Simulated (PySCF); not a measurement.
## What settings do to a single point of Er(OH)3(NH3)

The sound run of Er(OH)3(NH3) (singlet in the valence; each metal's 4f electrons, 11 of them, lie in its core potential, out of spins and levels) uses PySCF 2.14.0, RKS PBE0, Er lcecp-1-SVP with ECP57, O def2-SVP, H def2-SVP, N def2-SVP; non-relativistic Hamiltonian with scalar-relativistic core potentials where named; density fitting; no spin-orbit coupling, grid (50, 194), threshold 1e-8 Eh and 55 cycles, at the relaxed geometry:

```xyz
11

Er    0.1501   -0.1975    0.2465
O     1.1620    1.3015    1.1930
H     1.6807    1.9311    1.6881
O    -1.3993   -1.0952    1.2268
H    -2.0500   -1.5618    1.7466
O     1.1024   -1.2312   -1.2344
H     1.6028   -1.7564   -1.8543
N    -1.2220    1.2458   -1.2250
H    -1.8166    1.8775   -0.6875
H    -0.6440    1.8245   -1.8354
H    -1.8358    0.6955   -1.8266
```

There Er1 has a Mulliken charge of 0.88 e and the dipole about the centre of mass is 4.20 D. Each run below changes one thing and starts from free metal ions and neutral atoms unless it says otherwise; with 55 cycles, smearing, a level shift and second-order steps follow where DIIS fails, and their cycles count. Energy shifts count from the sound run. On f atoms grids over 110 angular points are at least (60, 302).

| change | outcome | cycles | energy shift (eV) | largest force component (eV/Å) | charge on Er1 (e) | dipole about the centre of mass (D) |
| --- | --- | --- | --- | --- | --- | --- |
| start from a density of up to 30 smeared cycles (not counted) | converged | 6 | 0.0000 | 0.02 | 0.88 | 4.20 |
| all coordinates × 1.05 | converged | 9 | 0.69 | 1.61 | 0.97 | 4.43 |
| threshold 0.0001 | converged | 6 | 0.0000 | 0.02 | 0.88 | 4.20 |
| charge changed by +5, spin kept, limit 79 cycles | refused | – | – | – | – | – |

Q: How does the run with this change end: grid (10, 14)?

A: outcome converged, cycles 10, energy shift (eV) -13.28, largest force component (eV/Å) 13.03, charge on Er1 (e) 0.91, dipole about the centre of mass (D) 3.27.

Unsound on purpose, so not properties of the compound: grid (10, 14).

Forces carry noise of the integration grid, about 0.01 to 0.03 eV/Å.

An lcecp potential fixes the number of 4f electrons, so in runs with it no electron can move into or out of that shell.

Run times: 6 of the runs behind this (PySCF; inputs of 11 atoms) took 4 s to 2 min of wall time each (median 6.2 s), on 2 threads of Arm Neoverse V1. The hosts were shared with other jobs, which can slow a run.
